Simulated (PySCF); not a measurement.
PySCF input (BP86/def2-TZVPD):

```python
from pyscf import gto, scf, dft

mol = gto.M(
    atom='''
    Si    1.46928937   -0.47631044   -0.20572601
    O     1.74412362   -0.07825542   -1.66767646
    Br   -0.98637257    0.20841113    0.46347359
    ''',
    basis='def2-tzvpd',
    charge=-1,
    spin=0,
    verbose=4,
)

mf = dft.RKS(mol, xc='bp86').density_fit(auxbasis='def2-universal-jkfit')
mf.grids.level = 3
mf.conv_tol = 1e-9
mf.max_cycle = 100
mf.max_memory = 1500
mf.kernel()
if not mf.converged:
    mf = mf.newton()
    mf.kernel(mf.make_rdm1())
mf.analyze()
```

Output:

```
PySCF version 2.14.0

[INPUT] verbose = 4
[INPUT] num. atoms = 3
[INPUT] num. electrons = 58
[INPUT] charge = -1
[INPUT] spin (= nelec alpha-beta = 2S) = 0
[INPUT] symmetry False subgroup None
[INPUT] Mole.unit = angstrom
[INPUT] Symbol           X                Y                Z      unit          X                Y                Z       unit  Magmom
[INPUT]  1 Si     1.469289370000  -0.476310440000  -0.205726010000 AA    2.776554507035  -0.900096281871  -0.388765815600 Bohr   0.0
[INPUT]  2 O      1.744123620000  -0.078255420000  -1.667676460000 AA    3.295915969185  -0.147881311563  -3.151451773784 Bohr   0.0
[INPUT]  3 Br    -0.986372570000   0.208411130000   0.463473590000 AA   -1.863974014083   0.393839957011   0.875838151069 Bohr   0.0

nuclear repulsion = 179.498453902645
number of shells = 48
number of NR pGTOs = 236
number of NR cGTOs = 140
basis = def2-tzvpd
ecp = {}

******** <class 'pyscf.df.df_jk.DFRKS'> ********
method = DFRKS
initial guess = minao
damping factor = 0
level_shift factor = 0
DIIS = <class 'pyscf.scf.diis.CDIIS'>
diis_start_cycle = 1
diis_space = 8
diis_damp = 0
SCF conv_tol = 1e-09
SCF conv_tol_grad = None
SCF max_cycles = 100
direct_scf = False
XC library pyscf.dft.libxc version 7.1.2
    S. Lehtola, C. Steigemann, M. J. T. Oliveira, and M. A. L. Marques,  SoftwareX 7, 1–5 (2018)
XC functionals = bp86
    A. D. Becke,  Phys. Rev. A 38, 3098 (1988)
    J. P. Perdew,  Phys. Rev. B 33, 8822 (1986)
    J. P. Perdew,  Phys. Rev. B 34, 7406–7406 (1986)
radial grids:
    Treutler-Ahlrichs [JCP 102, 346 (1995); DOI:10.1063/1.469408] (M4) radial grids

becke partition: Becke, JCP 88, 2547 (1988); DOI:10.1063/1.454033
pruning grids: <function nwchem_prune>
grids dens level: 3
symmetrized grids: False
atomic radii adjust function: <function treutler_atomic_radii_adjust>
small_rho_cutoff = 0
Set gradient conv threshold to 3.16228e-05
Initial guess from minao.
tot grids = 53688
init E= -2938.21866928482
  HOMO = -0.25400497867016  LUMO = -0.112483494507323  gap/eV = 3.85100
cycle= 1 E= -2939.05874154216  delta_E= -0.84  |g|=  1.2  |ddm|=  1.6
  HOMO = 0.126568026062216  LUMO = 0.142539323070581  gap/eV = 0.43460
cycle= 2 E= -2932.41628454943  delta_E= 6.64  |g|= 3.66  |ddm|= 41.6
  HOMO = -0.0158449281614727  LUMO = 0.0624075857342064  gap/eV = 2.12936
cycle= 3 E= -2939.20484072952  delta_E= -6.79  |g|= 0.615  |ddm|= 41.4
  HOMO = -0.0354825929777671  LUMO = 0.0974829278112379  gap/eV = 3.61818
[...]
cycle= 13 E= -2939.35719167203  delta_E= -6.48e-10  |g|= 5.75e-06  |ddm|= 5.87e-05
  HOMO = -0.0330435544757627  LUMO = 0.0830216989510701  gap/eV = 3.15830
Extra cycle  E= -2939.35719167201  delta_E= 1.36e-11  |g|= 1.31e-05  |ddm|= 1.18e-05
converged SCF energy = -2939.35719167201
**** SCF Summaries ****
Total Energy =                       -2939.357191672011595
Nuclear Repulsion Energy =             179.498453902644883
One-electron Energy =                -4457.680412266805433
Two-electron Energy =                 1338.824766692149069
Two-electron Coulomb Energy =         1460.111816459837200
DFT Exchange-Correlation Energy =     -121.287049767688060
HOMO-LUMO gap [eV] =                     3.158296414506676
**** MO energy ****
MO #1   energy= -480.933846214405  occ= 2
MO #2   energy= -65.2820814974753  occ= 2
MO #3   energy= -61.6249780684458  occ= 2
MO #4   energy= -55.536980476268   occ= 2
MO #5   energy= -55.5361289442691  occ= 2
MO #6   energy= -55.5358273505772  occ= 2
MO #7   energy= -18.5536522195186  occ= 2
MO #8   energy= -8.19859903819966  occ= 2
MO #9   energy= -6.07081820609022  occ= 2
MO #10  energy= -6.06833323496782  occ= 2
MO #11  energy= -6.0674336109893   occ= 2
MO #12  energy= -4.88526916686666  occ= 2
MO #13  energy= -3.2986118769278   occ= 2
MO #14  energy= -3.29727173045902  occ= 2
MO #15  energy= -3.29058070028704  occ= 2
MO #16  energy= -2.2750803159196   occ= 2
MO #17  energy= -2.27457370189698  occ= 2
MO #18  energy= -2.27390775807036  occ= 2
MO #19  energy= -2.27206600373367  occ= 2
MO #20  energy= -2.27201814321423  occ= 2
MO #21  energy= -0.655593947712767 occ= 2
MO #22  energy= -0.48657960801679  occ= 2
MO #23  energy= -0.206993572750946 occ= 2
MO #24  energy= -0.120659159604943 occ= 2
MO #25  energy= -0.10349769508049  occ= 2
MO #26  energy= -0.0964675207448194 occ= 2
MO #27  energy= -0.0702997281099666 occ= 2
MO #28  energy= -0.0637687841376772 occ= 2
MO #29  energy= -0.0330435544757627 occ= 2
MO #30  energy= 0.0830216989510701 occ= 0
MO #31  energy= 0.118182682502637  occ= 0
MO #32  energy= 0.131119241715347  occ= 0
MO #33  energy= 0.147769580630126  occ= 0
MO #34  energy= 0.156824196261148  occ= 0
MO #35  energy= 0.161545215081324  occ= 0
MO #36  energy= 0.178093719986856  occ= 0
MO #37  energy= 0.19997445380749   occ= 0
MO #38  energy= 0.20958422995949   occ= 0
MO #39  energy= 0.216156069228486  occ= 0
MO #40  energy= 0.234353622974714  occ= 0
MO #41  energy= 0.253210736279014  occ= 0
MO #42  energy= 0.261441050606042  occ= 0
MO #43  energy= 0.267996393998895  occ= 0
MO #44  energy= 0.280757542630895  occ= 0
MO #45  energy= 0.295831180020068  occ= 0
MO #46  energy= 0.302203732064457  occ= 0
MO #47  energy= 0.318769608294138  occ= 0
MO #48  energy= 0.329348081454918  occ= 0
MO #49  energy= 0.330880427185576  occ= 0
MO #50  energy= 0.338805574284818  occ= 0
MO #51  energy= 0.365079322270223  occ= 0
MO #52  energy= 0.417208815677931  occ= 0
MO #53  energy= 0.435724662983576  occ= 0
MO #54  energy= 0.444998602802519  occ= 0
MO #55  energy= 0.454367234668204  occ= 0
MO #56  energy= 0.47634824291667   occ= 0
MO #57  energy= 0.51206304312079   occ= 0
MO #58  energy= 0.512544283332983  occ= 0
MO #59  energy= 0.530366644066616  occ= 0
MO #60  energy= 0.541022816780385  occ= 0
MO #61  energy= 0.554505717784205  occ= 0
MO #62  energy= 0.586588840421353  occ= 0
MO #63  energy= 0.606573897810049  occ= 0
MO #64  energy= 0.61571368955243   occ= 0
MO #65  energy= 0.624579573977088  occ= 0
MO #66  energy= 0.642992259755417  occ= 0
MO #67  energy= 0.647585719194626  occ= 0
MO #68  energy= 0.662522874442183  occ= 0
MO #69  energy= 0.675203894766219  occ= 0
MO #70  energy= 0.680958986062665  occ= 0
MO #71  energy= 0.725798077461546  occ= 0
MO #72  energy= 0.767423663460338  occ= 0
MO #73  energy= 0.798977828534683  occ= 0
MO #74  energy= 0.876411518503048  occ= 0
MO #75  energy= 0.929477548485538  occ= 0
MO #76  energy= 0.967434261555635  occ= 0
MO #77  energy= 1.05186690318632   occ= 0
MO #78  energy= 1.09482933019892   occ= 0
MO #79  energy= 1.1570798673901    occ= 0
MO #80  energy= 1.16351548543569   occ= 0
MO #81  energy= 1.16354153771811   occ= 0
MO #82  energy= 1.19193296251069   occ= 0
MO #83  energy= 1.21202690717359   occ= 0
MO #84  energy= 1.23602485705486   occ= 0
MO #85  energy= 1.24355824996704   occ= 0
MO #86  energy= 1.25694104372451   occ= 0
MO #87  energy= 1.31712992562468   occ= 0
MO #88  energy= 1.33640247429496   occ= 0
MO #89  energy= 1.43986966887923   occ= 0
MO #90  energy= 1.50176960956371   occ= 0
MO #91  energy= 1.58687496409889   occ= 0
MO #92  energy= 1.59153660098856   occ= 0
MO #93  energy= 1.63947360926919   occ= 0
MO #94  energy= 1.64082282757902   occ= 0
MO #95  energy= 1.65351977905647   occ= 0
MO #96  energy= 1.65623784032058   occ= 0
MO #97  energy= 1.65739868824239   occ= 0
MO #98  energy= 1.65857846272718   occ= 0
MO #99  energy= 1.67230179371882   occ= 0
MO #100 energy= 1.6783190220087    occ= 0
MO #101 energy= 1.72618488375902   occ= 0
MO #102 energy= 1.78457158076887   occ= 0
MO #103 energy= 1.7952362506372    occ= 0
MO #104 energy= 1.79641619805804   occ= 0
MO #105 energy= 1.86537770000548   occ= 0
MO #106 energy= 1.88531902588652   occ= 0
MO #107 energy= 1.90812662108268   occ= 0
[...]
```
